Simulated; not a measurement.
C₃H₉GeO₄, charge -1, singlet, geometry from GFN2-xTB (a state made from the parent by changing its charge) (a gas-phase anion, which may not be bound at this level); SVWN5/STO-3G.

The input:
Input:
```yaml
crystal:
  periodic: [false, false, false]
  atoms:
    - {symbol: C, position_ang: [-0.33860840, 2.53270765, 0.66495267]}
    - {symbol: O, position_ang: [-0.03258609, 1.80528558, -0.48682740]}
    - {symbol: Ge, position_ang: [0.03238452, 0.01049353, -0.42612265]}
    - {symbol: O, position_ang: [0.39234350, -0.82019717, -1.75650464]}
    - {symbol: O, position_ang: [-1.60604307, -0.30801218, 0.37061151]}
    - {symbol: C, position_ang: [-2.01498146, -1.61302804, 0.60951320]}
    - {symbol: O, position_ang: [1.19261146, -0.28790595, 1.01203731]}
    - {symbol: C, position_ang: [2.25555038, -1.17215392, 0.88852467]}
    - {symbol: H, position_ang: [-0.25083182, 3.59738312, 0.41441413]}
    - {symbol: H, position_ang: [-1.35623249, 2.32791114, 1.00773417]}
    - {symbol: H, position_ang: [0.34958432, 2.29953663, 1.48185367]}
    - {symbol: H, position_ang: [-1.84361177, -2.26370696, -0.25593975]}
    - {symbol: H, position_ang: [-1.49165880, -2.05232233, 1.46924223]}
    - {symbol: H, position_ang: [-3.09117024, -1.59577069, 0.82906912]}
    - {symbol: H, position_ang: [2.14024487, -2.00220403, 1.60160878]}
    - {symbol: H, position_ang: [3.19818878, -0.65313396, 1.11489220]}
    - {symbol: H, position_ang: [2.32681310, -1.59200224, -0.11942727]}
basis:
  gaussian:
    orbitals: STO-3G
hamiltonian:
  xc: {name: SVWN5}
total_charge: -1
accuracy: high
```

It wrote (shortened):

```
Functional definition: SVWN5
1312 factors; integrals over basis functions are off by at most 4.1e-9 eV
mean field evaluation 1: about -66811.7143 eV, gradient 3.1e2 eV
mean field evaluation 2: about -66789.1801 eV, gradient 1.5e2 eV
mean field evaluation 4: about -66945.0332 eV, gradient 8.8e1 eV
mean field evaluation 8: about -66975.3472 eV, gradient 7.0e0 eV
mean field evaluation 16: about -66975.3300 eV, gradient 2.1e-3 eV
mean field -66975.33003150 eV, -2461.2979811483 hartree, gradient 3.5e-8 eV, S^2 0.000000; 0 other end points of the search recorded, 0 dependent functions left out
reference -66975.33003461 eV, -2461.2979812627 hartree; 46, 46 occupied and 16, 16 virtual orbitals, 1312 factors
Total energy: -66975.33003461 eV, -2461.2979812627 hartree
```
